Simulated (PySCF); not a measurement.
## NMR parameters of (MeGaAsH)3 ring

(MeGaAsH)3 ring, C3H12As3Ga3, point group C1.

Bonds: Ga1-C2, Ga1-As3, Ga1-As9, As3-Ga4, Ga4-C5, Ga4-As6, As6-Ga7, Ga7-C8, Ga7-As9. C2 carries H10, H11, H12; As3 carries H13; C5 carries H14, H15, H16; As6 carries H17; C8 carries H18, H19, H20; As9 carries H21.

GIAO calculations in PySCF 2.14.0 with density-fitted response routines on the PBE0-D3(BJ)/def2-SVP structure: isolated species, non-relativistic, equivalent atoms averaged; basis pcSseg-1 (pcSseg-2 on Ga).

Task: Give the isotropic shieldings (ppm) with PBE0.

Result: 
```csv
atoms,environment,PBE0
As3/As6/As9,"arsenic bonded to 2 Ga, H",1692
Ga1/Ga4/Ga7,"Ga bonded to C, 2 As",972
C2/C5/C8,"carbon bonded to Ga, 3 H",172.7
H13/H17/H21,hydrogen on an arsenic bonded to 2 Ga,28.80
H10/H11/H12/H14/H15/H16/H18/H19/H20,hydrogen on a carbon bonded to Ga,30.50
HOMO–LUMO gap (eV),–,4.40
```

Task: And the chemical shifts, against references computed in the same way?

Result: 
```
                              atoms  nucleus, reference  PBE0
                        As3/As6/As9          ⁷⁵As, AsH3   219
                        Ga1/Ga4/Ga7  ⁷¹Ga, [Ga(H2O)6]3+   845
                           C2/C5/C8            ¹³C, TMS  11.7
                        H13/H17/H21             ¹H, TMS  2.46
H10/H11/H12/H14/H15/H16/H18/H19/H20             ¹H, TMS  0.77
```

Relativistic effects, spin–orbit coupling among them, are left out; they matter for As, Ga and for the light atoms bonded to it. The averaged Ga atoms aren't alike in the static structure (σ from 952 to 1010 ppm); the average presumes fast exchange among these sites.

The PBE0/pcSseg-1 Ga:pcSseg-2 NMR shielding run behind this (21 atoms in its input) needed 2.1 min of wall time on 2 threads of AMD EPYC 9R45, with a peak memory of 3.9 GiB. The host was shared with other jobs.
